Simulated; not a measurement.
Consider the ligand exchange at the Al–S bond: `[CH3][Al]([F])[S][SiH3]` + CH₃OH → `C[O][Al]([CH3])[F]` + `[SiH3]S`.

Calculated with an electronic-structure code (gas phase, PBE0-D4/def2-TZVP geometries, no zero-point term in ΔE). CBS: MP2 limit from def2 TZ/QZ plus the TZ coupled-cluster correction, frozen cores. This one scheme is used for every species. Functionals use def2-TZVPP. B3LYP here is the variant with VWN-RPA as its local correlation; programs differ in this. Each species was taken in one conformer, which may not be the lowest.

`[CH3][Al]([F])[S][SiH3]`:

Z-matrix (Å, degrees):
```
C
Al 1 1.934
H 1 1.091 2 113.4
H 1 1.094 2 110.1 3 -121.1
H 1 1.094 2 110.1 3 121.3
F 2 1.649 1 119.4 3 -177.4
S 2 2.177 1 126.7 3 2.7
Si 7 2.137 2 99.5 1 0.3
H 8 1.486 7 111.6 2 -61.2
H 8 1.486 7 111.6 2 60.2
H 8 1.482 7 106.5 2 179.5
```

CH₃OH:

```xyz
6

C    -0.033    0.333   -0.122
O     0.444   -0.705    0.703
H     0.440    1.255    0.219
H    -1.120    0.461   -0.046
H     0.230    0.184   -1.176
H     0.039   -1.528    0.422
```

`C[O][Al]([CH3])[F]`:

```xyz
11

C    -1.907    0.878    0.837
O    -0.727    0.159    0.625
Al    0.423    0.041   -0.591
C     1.942   -1.138   -0.430
F     0.218    0.970   -1.943
H    -2.745    0.188    0.984
H    -1.815    1.492    1.739
H    -2.152    1.539   -0.002
H     1.944   -1.883   -1.231
H     2.880   -0.581   -0.515
H     1.941   -1.664    0.526
```

`[SiH3]S`:

Z-matrix (Å, degrees):
```
Si
S 1 2.137
H 1 1.485 2 111.6
H 1 1.485 2 111.6 3 -122.0
H 1 1.482 2 104.8 3 119.0
H 2 1.344 1 94.7 3 60.9
```

```csv
level,ΔE (eV)
PBE-D4,-0.10
PBE0-D4,-0.09
B3LYP-D4,-0.23
ωB97M-V,-0.19
B2PLYP,-0.26
MP2/def2-TZVPP,-0.17
CCSD(T)/def2-TZVPP,-0.20
SCS-MP2/def2-QZVPP,-0.20
```

Task: What does CCSD(T)/CBS give? (An estimate is asked.)

Result: Computed: -0.15 eV. The listed levels differ from it by 0.05, 0.06, -0.08, -0.04, -0.11, -0.02, -0.05, -0.05 eV.

Largest T1 diagnostic among the species: 0.012.

In def2-TZVPP, CCSD(T) changes the Hartree–Fock value by +0.10 eV (the triples alone add +0.03 eV) and MP2 changes it by +0.12 eV. The D4 term adds +0.07 eV with B3LYP and +0.04 eV with PBE0; it sums over pairs of atoms, weighted by their polarisabilities, and B3LYP, whose exchange is more repulsive, gets the larger term.

CCSD(T)/CBS has its own doubt, a few kJ/mol and more with outer-core shells, so smaller differences from it don't rank the levels.

Wall-clock times of runs on species here (6 to 11 atoms): PBE-D4/def2-TZVPP single point (4 runs), 1.4 to 2.5 s each on 2 to 4 threads; B3LYP-D4/def2-TZVPP single point (4 runs), 1.6 to 4.8 s each on 2 to 4 threads; wB97M-V/def2-TZVPP single point (4 runs), 5 to 12 s each on 2 to 4 threads; MP2/def2-QZVPP single point (3 runs), 5.5 to 20 s each on 2 to 4 threads; PBE0-D4/def2-TZVP vibrational analysis (3 runs), 28 s to 1.7 min each on 2 to 4 threads; CCSD(T)/def2-QZVPP single point, 87 s on 2 threads. The processor was Arm Neoverse V2 (where recorded). Some hosts were shared, and the program was a development build.
